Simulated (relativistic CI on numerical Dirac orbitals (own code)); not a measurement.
Radial Dirac CI calculation of Pa18+: levels, rates and radial parameters.

Command:

```sh
python run_levels.py task.json out
```

Input:

```
atom Pa  Z=91  charge=18  electrons=73
nucleus A=231  rms_radius_fm=5.6995
hamiltonian dirac-coulomb  breit=on  qed=on  c_scale=1
orbitals kli  potential=per-configuration
slater_scale 1
correlation none
mixing on
configurations
  [Xe] 4f14 5d5
  [Xe] 4f14 5d4 5f
  [Kr] 4d10 4f14 5s2 5p5 5d6
  [Xe] 4f14 5d4 6s
  [Xe] 4f14 5d3 5f2
  [Kr] 4d10 4f14 5s2 5p4 5d7
  [Xe] 4f14 5d4 5g
  [Kr] 4d10 4f14 5s 5p6 5d6
  [Xe] 4f14 5d4 6p
  [Kr] 4d10 4f14 5s2 5p5 5d5 5f
end
```

Hardware: one thread of Intel Xeon 6975P-C, on a shared host. Rates were computed among at most 60 levels.

(1) How large is the problem, and how long does it take?

Results:

(1) 5050 determinants at the lowest M give 5050 levels; 81 SCF iterations in all; about 5.7 s of CPU and 0.23 GiB at the peak.
